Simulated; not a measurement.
Consider the ligand exchange at the Si–S bond: `C[Si](O)(F)S` + `BN` → `BN[Si](C)(O)F` + H₂S.

Isolated molecules relaxed with PBE0-D4/def2-TZVP; ΔE leaves out vibrations. CCSD(T)/CBS adds triple-zeta CCSD(T) − MP2 to the extrapolated MP2 energy (def2 sets, frozen cores). This one scheme is used for every species. Functionals use def2-TZVPP. B3LYP here is the variant with VWN-RPA as its local correlation; programs differ in this. One conformer a species, not always the lowest.

```
             level  ΔE (kcal/mol)  difference from CCSD(T)/CBS
            PBE-D4            2.6                          3.1
         r2SCAN-D4            1.0                          1.5
           PBE0-D4            1.6                          2.1
          B3LYP-D4            0.0                          0.5
           ωB97X-V            0.2                          0.7
           ωB97M-V            0.0                          0.5
            B2PLYP            0.0                          0.5
               PBE            3.1                          3.6
            r2SCAN            1.2                          1.7
              PBE0            2.0                          2.5
             B3LYP            0.5                          1.0
     HF/def2-TZVPP           -2.4                         -1.9
    MP2/def2-TZVPP           -0.3                          0.2
SCS-MP2/def2-TZVPP           -1.0                         -0.5
   CCSD/def2-TZVPP           -1.6                         -1.1
CCSD(T)/def2-TZVPP           -1.1                         -0.6
     HF/def2-QZVPP           -2.6                         -2.1
    MP2/def2-QZVPP            0.0                          0.5
SCS-MP2/def2-QZVPP           -0.7                         -0.2
      HF/CBS(def2)           -2.7                         -2.2
     MP2/CBS(def2)            0.4                          0.9
    CCSD/CBS(def2)           -1.0                         -0.5
       CCSD(T)/CBS           -0.5                            0
```

Largest T1 diagnostic among the species: 0.012.

In def2-TZVPP, CCSD(T) changes the Hartree–Fock value by +1.2 kcal/mol (the triples alone add +0.4 kcal/mol) and MP2 changes it by +2.1 kcal/mol. From PBE to PBE0 (25 % exact exchange), in def2-TZVPP and without D4, ΔE moves by −1.1 kcal/mol.

CCSD(T)/CBS has its own doubt, a few kJ/mol and more with outer-core shells, so smaller differences from it don't rank the levels.

Wall times of runs on species here (3 to 13 atoms): PBE0-D4/def2-TZVPP single point (4 runs), 0.25 to 3.1 s each on 2 to 4 threads, plus one NVIDIA H100 GPU for one of the runs; B97M-V/def2-TZVPP single point (3 runs), 0.55 to 9 s each on 2 to 4 threads; CCSD(T)/def2-TZVPP single point (4 runs), 0.3 s to 2.5 min each on 2 to 4 threads, plus one NVIDIA H100 GPU for one of the runs; PBE0-D4/def2-TZVP relaxation (4 runs), 0.6 to 36 s each on 2 to 4 threads, plus one NVIDIA H100 GPU for one of the runs. They ran on AMD EPYC 7R13 or Arm Neoverse V1 (where recorded). Some hosts and some GPUs were shared, so the times are rough. The program was a development build.
